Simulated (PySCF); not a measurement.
Compound: C5H6O2S2.
Atom-mapped SMILES: `[CH3:1][S:2](=[O:3])(=[O:4])[c:5]1[cH:6][cH:7][cH:8][s:9]1` (hydrogens: H10, H11, H12 on C1; H13 on C6; H14 on C7; H15 on C8)

A GFN2-xTB structure was refined with PBE0-D3(BJ)/def2-SVP geometry optimisation, gas phase in PySCF 2.14.0. Its GFN2-xTB values:

```tsv
coordinate	GFN2-xTB
C1–S2	1.813 Å
C1–H10	1.082 Å
S2=O3	1.435 Å
S2–C5	1.776 Å
C5–C6	1.360 Å
C5–S9	1.719 Å
C6–C7	1.412 Å
C6–H13	1.074 Å
C7–C8	1.359 Å
C7–H14	1.075 Å
C8–S9	1.720 Å
C8–H15	1.072 Å
C1–S2–O3	108.7°
C1–S2–C5	103.1°
S2–C5–C6	127.5°
S2–C5–S9	120.1°
O3–S2–O4	118.6°
O3–S2–C5	108.7°
C5–C6–C7	112.2°
C5–S9–C8	90.6°
C1–S2–C5–C6	116°
```

How do these coordinates change at the PBE0-D3(BJ)/def2-SVP level?

```csv
coordinate,PBE0-D3(BJ)/def2-SVP (Å or °),change
C1–S2,1.784,-0.029
S2=O3,1.458,+0.023
C8–H15,1.090,+0.018
C6–H13,1.091,+0.017
C7–H14,1.091,+0.016
C7–C8,1.374,+0.015
C1–H10,1.097,+0.015
C5–C6,1.373,+0.013
S2–C5,1.764,-0.012
C6–C7,1.419,+0.007
C8–S9,1.713,-0.007
C5–S9,1.721,+0.002
O3–S2–O4,122.0,+3.4
S2–C5–C6,125.9,-1.6
S2–C5–S9,121.5,+1.4
C1–S2–O3,107.4,-1.3
O3–S2–C5,107.5,-1.2
C1–S2–C5,104.0,+0.9
C5–C6–C7,111.7,-0.5
C5–S9–C8,90.9,+0.3
C1–S2–C5–C6,95,-21
```

The energy falls by 13.4 kJ/mol over 10 energy and gradient evaluations, the largest force component goes from 0.0282 to 3.7e-04 Eh/bohr, and the atoms move by 0.243 Å rms after alignment. The bond that changes most is C1–S2 (S-methyl carbon to sulfonyl sulfur), which shortens by 0.029 Å. Bonds longer at the end by more than 0.005 Å: 11 of 15; shorter: 3. Among the dihedrals that turn most is O3–S2–C5–C6, from -128° to -151°. Rotational constants go from 2484, 922.3, 795.9 to 2463, 923.5, 793.3 MHz.

The run used 164 basis functions and 80 SCF cycles in all. On one thread, Arm Neoverse V2 (aarch64), shared host with 192 logical CPUs at a one-minute load of 62, this took 2.0 min and 0.80 GiB of memory at its peak.

No PBE0-D3(BJ)/def2-SVP frequencies stand behind this structure, so it isn't proved a minimum. The numbers are those of one conformer.
